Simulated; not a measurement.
Effect of the nuclear size on neutral flerovium, [Rn] 5f14 6d10 7s2 7p2. All-electron calculation, Dirac Kohn-Sham, exchange-only LDA, spin-unpolarised, spherical densities, finite nucleus; open shells fill j = l - 1/2 first; Fermi nuclear charge, rms radius 6.1 fm. Program: a radial shooting solver on a logarithmic mesh with Libxc functionals. The rms radius is varied about that value; shifts are against it.

rms radius (fm) = 5.359: total energy shift (eV) -761; density at nucleus (e/bohr^3) 4.739e+07; 1s1/2 shift (meV) -268000; 2s1/2 shift (meV) -58600; 5p1/2 shift (meV) -235; 6s1/2 shift (meV) -306; 6p1/2 shift (meV) -43.1; 7s1/2 shift (meV) -34.8; 7p1/2 shift (meV) 0.910
rms radius (fm) = 5.8411: total energy shift (eV) -269; density at nucleus (e/bohr^3) 4.358e+07; 1s1/2 shift (meV) -94600; 2s1/2 shift (meV) -20700; 5p1/2 shift (meV) -83.0; 6s1/2 shift (meV) -108; 6p1/2 shift (meV) -15.2; 7s1/2 shift (meV) -12.3; 7p1/2 shift (meV) 0.320
rms radius (fm) = 6.1036: total energy shift (eV) 0; density at nucleus (e/bohr^3) 4.175e+07; 1s1/2 shift (meV) 0.000; 2s1/2 shift (meV) 0.000; 5p1/2 shift (meV) 0.000; 6s1/2 shift (meV) 0.000; 6p1/2 shift (meV) 0.000; 7s1/2 shift (meV) 0.000; 7p1/2 shift (meV) 0.000
rms radius (fm) = 6.5919: total energy shift (eV) 501; density at nucleus (e/bohr^3) 3.874e+07; 1s1/2 shift (meV) 176000; 2s1/2 shift (meV) 38500; 5p1/2 shift (meV) 155; 6s1/2 shift (meV) 201; 6p1/2 shift (meV) 28.5; 7s1/2 shift (meV) 22.8; 7p1/2 shift (meV) -0.593
rms radius (fm) = 7.2572: total energy shift (eV) 1190; density at nucleus (e/bohr^3) 3.526e+07; 1s1/2 shift (meV) 417000; 2s1/2 shift (meV) 91000; 5p1/2 shift (meV) 369; 6s1/2 shift (meV) 474; 6p1/2 shift (meV) 67.8; 7s1/2 shift (meV) 53.9; 7p1/2 shift (meV) -1.39

Slopes of the eigenvalues against <r^2> in GHz/fm^2, as finite differences over the two radii next to the reference (eigenvalue slopes, not the field-shift constants of lines): 1s1/2 7020000, 2s1/2 1530000, 5p1/2 6170, 6s1/2 7990, 6p1/2 1130, 7s1/2 910, 7p1/2 -23.6.

Time and hardware: 5 timed runs behind this needed 0.18 to 0.2 s of wall time each (median 0.18 s), on one thread (processor not recorded).
